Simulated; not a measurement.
C₆H₁₂HfO₆⁻ (relaxed from a model of cis-Hf(OMe)2(OAc)2, whose bonding it doesn't keep). Charge -1, multiplicity 2. Geometry r2SCAN-D4/def2-SVP; atoms count from 1.

```xyz
25

Hf   -0.559    0.183   -0.459
O    -1.637   -0.280   -2.061
C    -1.649   -0.857   -3.311
H    -1.961   -1.925   -3.273
H    -0.651   -0.830   -3.800
H    -2.362   -0.342   -3.993
O    -1.879    1.222    0.629
C    -1.938    2.104    1.686
H    -1.444    3.071    1.450
H    -1.438    1.703    2.595
H    -2.989    2.338    1.969
O     1.364   -0.264   -1.175
C     1.697    1.056   -1.233
C     3.029    1.449   -0.671
O     0.628    1.828   -0.851
H     3.834    0.841   -1.115
H     3.055    1.288    0.433
H     3.235    2.515   -0.858
O    -0.662   -1.895    0.432
C    -0.001   -1.555    1.468
C     0.408   -2.620    2.455
O     0.344   -0.356    1.639
H     1.302   -3.127    2.058
H    -0.386   -3.373    2.557
H     0.659   -2.175    3.427
```

In the def2 sets Hf takes a core potential; there is no spin–orbit coupling. Single mean-field runs in def2-TZVP are fitted with def2-universal-jkfit. The highest occupied level of the relaxed charge -1 doublet lies above zero (up to 0.38 eV). By energy differences, losing it releases 0.30 eV (each at its own geometry, to the charge 0 singlet, at PBE0-D4/def2-TZVP). No other spin state of charge -1 was run. The name describes the singlet; other states may take another shape.

Problem. Estimate the Mulliken populations from the PBE0/def2-TZVP orbitals of the program.

Solution. 
| atom | charge (e) | spin (α − β) | d electrons |
| --- | --- | --- | --- |
| Hf1 | 1.18 | 0.12 | 1.69 |
| O2 | -0.50 | 0.00 | – |
| C3 | -0.19 | 0.00 | – |
| H4 | 0.08 | 0.00 | – |
| H5 | 0.11 | 0.00 | – |
| H6 | 0.08 | 0.00 | – |
| O7 | -0.51 | 0.00 | – |
| C8 | -0.18 | 0.00 | – |
| H9 | 0.10 | 0.00 | – |
| H10 | 0.09 | 0.00 | – |
| H11 | 0.07 | 0.00 | – |
| O12 | -0.55 | 0.07 | – |
| C13 | 0.30 | 0.72 | – |
| C14 | -0.33 | -0.07 | – |
| O15 | -0.53 | 0.06 | – |
| H16 | 0.08 | 0.00 | – |
| H17 | 0.07 | 0.10 | – |
| H18 | 0.09 | 0.00 | – |
| O19 | -0.48 | 0.00 | – |
| C20 | 0.47 | 0.01 | – |
| C21 | -0.38 | 0.00 | – |
| O22 | -0.45 | 0.00 | – |
| H23 | 0.13 | 0.00 | – |
| H24 | 0.12 | 0.00 | – |
| H25 | 0.12 | 0.00 | – |
Mulliken values and Mayer orders depend strongly on the basis.

Problem. Where does the spin sit?

Solution. Summed by element: Hf 0.12, O 0.13, C 0.65, H 0.11, of 1 unpaired in all. Largest on single atoms: C13 0.72, Hf1 0.12, H17 0.10.

Problem. And the Mayer bond orders between bonded heavy atoms (over 0.3)?

Solution. Hf1–O2 0.96 (1.99 Å); Hf1–O7 0.97 (2.00 Å); Hf1–O12 0.84 (2.10 Å); Hf1–O15 0.90 (2.07 Å); Hf1–O19 0.46 (2.26 Å); Hf1–O22 0.37 (2.35 Å); O2–C3 1.06 (1.38 Å); O7–C8 1.06 (1.38 Å); O12–C13 1.07 (1.36 Å); C13–C14 0.94 (1.50 Å); C13–O15 1.04 (1.37 Å); O19–C20 1.44 (1.28 Å); C20–C21 0.97 (1.51 Å); C20–O22 1.56 (1.26 Å).
